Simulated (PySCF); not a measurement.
Harmonic spectrum computed at PBE0 in the def2-TZVP basis family (core potentials from Rb on, PySCF, no spin–orbit coupling):

```tsv
ω (cm⁻¹)	IR (km/mol)
835	39.3
947	83.9
1158	60.8
1374	1946
1587	1.7
2209	0.0
```

Q: Which molecule gave it? In each, all ligands are bound to the one heavy central atom.
A. TeH₃ (doublet)
B. IH₃ (singlet)
C. BrH₃ (singlet)
D. AtH₃ (singlet)

A: B. It has C2v symmetry with I–H 1.624 Å, I–H 1.829 Å (×2).

Run times: 4 timed runs behind this (inputs of 4 atoms) took 7.2 to 73 s of wall time each, on 2 to 4 threads of AMD EPYC 7571 (where recorded). Some hosts were shared, so the times are rough.
